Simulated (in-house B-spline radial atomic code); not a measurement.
# BSE on G0W0@HF excitations of Fl III (Fl2+)

Method: BSE on G0W0@HF. Computed with a B-spline radial code for spherical atoms: linear response of the closed shell [Rn] 5f14 6d10 7s2 with a statically screened interaction on G0W0 levels; scalar-relativistic (spin-free one-electron X2C), finite nucleus, no spin-orbit coupling, no double excitations, S, P, D and F terms only; shells from n = 5 respond. Only terms of natural parity with L up to 3 were computed.

The configuration is carried over from the isoelectronic series.

Spin-orbit coupling is strong here, so these LS terms don't match observed levels.

Command:
```bash
python run_td.py task.json out
```
Settings (radii: box in bohr, nucleus in fm):
```
Z                        114
electrons                112
configuration            [Rn] 5f14 6d10 7s2
hamiltonian              x2c
method                   bse
box_radius               29.48
rms_radius               6.10357
intervals                72
```

Cost of the run: 5.1 s on 1 thread of AMD EPYC 9R45 96-Core Processor (Zen 5), with other jobs on the host.

The lowest states, in the order of their Tamm-Dancoff energies; the method's threshold (minus the highest G0W0 level) is 35.62 eV. Labels give the largest channel, * marks a mixed state, and oscillator strengths are full-response dipole values. Energies in eV:

```tsv
state	full response	Tamm-Dancoff	oscillator strength
7s → 7p 3P	13.390	13.476	-
7s → 7p 1P	15.540	15.701	0.985
6d → 7p 3P	?	?	-
6d → 7p 3F	17.109	17.144	-
6d → 7p 1F	?	?	-
6d → 7p 1P	18.585	18.857	1.78
7s → 8s 3S	21.969	21.974	-
7s → 8s 1S	22.480	22.506	-
7s → 7d 3D	24.184	24.188	-
7s → 7d 1D	24.425	24.428	-
7s → 8p 3P	25.692	25.699	-
6d → 8s 3D	25.885	25.890	-
7s → 8p 1P	25.985	26.019	0.0308
6d → 8s 1D	26.051	26.059	-
7s → 6f 3F	27.356	27.362	-
7s → 6f 1F	27.583	27.587	-
6d → 7d 3S	27.630	27.639	-
7s → 9s 3S	28.171	28.173	-
6d → 7d 3D	28.186	28.190	-
7s → 9s 1S	28.211	28.212	-
6d → 7d 1D	28.354	28.360	-
7s → 8d 3D	29.074	29.075	-
```

Q: Where does 6d → 7p 1F lie?

A: At 17.686 eV in full response, 17.693 eV in Tamm-Dancoff.

Q: Where does 6d → 7p 3P lie?

A: At 16.934 eV in full response, 16.961 eV in Tamm-Dancoff.

Q: How large is the singlet-triplet splitting of 7s → 7p (P terms) in Tamm-Dancoff?

A: 2.22 eV, from the unrounded values.

Q: What polarisabilities and dispersion coefficient does the method give?

A: Dipole 11.99 bohr³, quadrupole 35.65 bohr⁵, C6 108 hartree·bohr⁶ for two such species.
